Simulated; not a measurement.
A set of 12 reactions (isomerisation), with CCSD(T)/CBS values in kJ/mol:

| reaction | ΔE |
| --- | --- |
| `F/C=C/F` → `F/C=C\F` | -4.0 |
| `CC(F)CCl` → `CC(Cl)CF` | 4.8 |
| `O[SiH]([SiH3])O[SiH3]` → `O[SiH2]O[SiH2][SiH3]` | -6.9 |
| `C=CCCC=C` → `CC1CC=CC1` | -81.7 |
| `F/C=C(\Cl)BS` → `C=C(F)B(S)Cl` | -124.5 |
| `CC1(C)BN1` → `NCC1BC1` | 125.8 |
| `C[SiH](F)C#N` → `FC1=C[SiH2]N1` | 284.1 |
| `CC1=N[SiH2]1` → `C=C1N[SiH2]1` | 36.6 |
| `O[SiH2]O[SiH2]`• → `O[SiH]O[SiH3]`• | 8.7 |
| `C[Si](C)(O)[SiH3]` → `O[SiH2]CC[SiH3]` | 63.6 |
| `C[CH]([SiH3])[AlH][NH2]` → `C[SiH2][N](C)[AlH2]` | -19.4 |
| `CC(Cl)/C=C/O` → `C/C(O)=C/CCl` | -11.8 |

Program: an electronic-structure code. Geometries: PBE0-D4/def2-TZVP. ΔE: electronic, gas phase. CCSD(T)/CBS is the MP2 limit (def2-TZVPP, def2-QZVPP) plus CCSD(T) − MP2 in def2-TZVPP, frozen cores. Double bonds are as drawn, so ΔE can hold a change between cis and trans. DFT in def2-TZVPP. No spin–orbit coupling; open shells (•) take unrestricted orbitals. Each species was taken in one conformer, which may not be the lowest.

Question: Give the mean, mean absolute and largest difference (level minus CCSD(T)/CBS, kJ/mol) for: PBE-D4, r2SCAN-D4, ωB97X-V, ωB97M-V, B2PLYP, r2SCAN, PBE0, HF/def2-TZVPP, MP2/def2-TZVPP, HF/def2-QZVPP, MP2/def2-QZVPP, SCS-MP2/def2-QZVPP, MP2/CBS(def2), CCSD/CBS(def2). (An estimate is asked.)

Answer: The calculation gave: 
| level | mean | mean absolute | largest |
| --- | --- | --- | --- |
| PBE-D4 | -3.3 | 8.1 | -50.6 |
| r2SCAN-D4 | -2.8 | 5.3 | -31.6 |
| ωB97X-V | -3.5 | 4.3 | -23.4 |
| ωB97M-V | -2.2 | 2.8 | -17.2 |
| B2PLYP | 0.7 | 2.1 | 7.7 |
| r2SCAN | -2.7 | 5.3 | -31.4 |
| PBE0 | -4.6 | 7.9 | -46.9 |
| HF/def2-TZVPP | 0.7 | 7.7 | 26.2 |
| MP2/def2-TZVPP | -0.2 | 3.2 | -12.1 |
| HF/def2-QZVPP | 0.6 | 7.6 | 26.5 |
| MP2/def2-QZVPP | -0.5 | 2.6 | -11.4 |
| SCS-MP2/def2-QZVPP | 0.8 | 3.4 | 18.9 |
| MP2/CBS(def2) | -0.7 | 2.5 | -11.1 |
| CCSD/CBS(def2) | -0.3 | 1.2 | 4.7 |

The largest T1 diagnostic in the set is 0.015, for `CC1=N[SiH2]1` (customary mark 0.02).

CCSD(T)/CBS is a level of theory with its own doubt, and the functionals carry their triple-zeta basis error, so these figures describe this set and don't rank the functionals.

Wall times of runs on species here (6 to 16 atoms): PBE-D4/def2-TZVPP single point (24 runs), 0.55 to 15 s each on 2 to 4 threads, plus one NVIDIA H100 GPU for 6 of the runs; wB97X-V/def2-TZVPP single point (24 runs), 1.4 to 17 s each on 2 to 4 threads, plus one NVIDIA H100 GPU for 6 of the runs; MP2/def2-QZVPP single point (24 runs), 3.2 to 38 s each on 2 to 4 threads, plus one NVIDIA H100 GPU for 8 of the runs; PBE0-D4/def2-TZVP vibrational analysis (13 runs), 17 s to 3.9 min each on 2 to 4 threads, plus one NVIDIA H100 GPU for 4 of the runs. They ran on various AMD EPYC, Arm Neoverse and Intel Xeon processors (where recorded). Some hosts and some GPUs were shared, so the times are rough. The program was a development build.
